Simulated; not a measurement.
Kinetic energies: the exact non-interacting value of the Kohn-Sham orbitals and orbital-free approximations, as 100 (|E| - |E exact|)/|E exact|, negative where the magnitude is too small. Species: Cr [Ar] 3d5 4s1; No+ [Rn] 5f14 7s1; N6+ 1s1; Zn27+ [He] 2s1; In3+ [Kr] 4d10. Calculated with a radial shooting solver on a logarithmic mesh with Libxc functionals: non-relativistic Kohn-Sham, r2SCAN, spin-polarised, spherical densities, point nucleus; meta-GGA in the generalised Kohn-Sham scheme. Every spin shell is full or empty, so the densities are truly spherical. Functionals are evaluated on that one density, not self-consistently.

functional,Cr,No+,N6+,Zn27+,In3+
exact (hartree),1043.58,32788.9,24.5001,982.108,5738.54
Thomas-Fermi,-6.68,-4.25,-8.26,-9.93,-5.31
TF + vW,+46.77,+28.37,+91.74,+82.62,+36.56
TF + vW/9,-0.74,-0.63,+2.85,+0.35,-0.66
TF + vW/5,+4.01,+2.27,+11.74,+8.58,+3.07
APBEK,+0.11,+0.06,+2.18,+0.10,+0.14
revAPBEK,+0.39,+0.18,+3.07,+0.91,+0.32
Perdew 92,-0.73,-0.62,+2.87,+0.37,-0.65
Thakkar,-0.35,-0.83,+2.53,+0.33,-0.54
Pearson,-1.34,-0.75,-2.25,-4.08,-0.91
LKT,+25.91,+14.54,+62.74,+54.52,+19.39
PG1,+20.69,+11.31,+55.43,+47.35,+15.25
DePristo-Kress,-0.06,-0.19,+3.04,-0.15,-0.07

Run times: 5 timed runs behind this needed 0.09 to 0.52 s of wall time each (median 0.23 s), on one thread (processor not recorded).
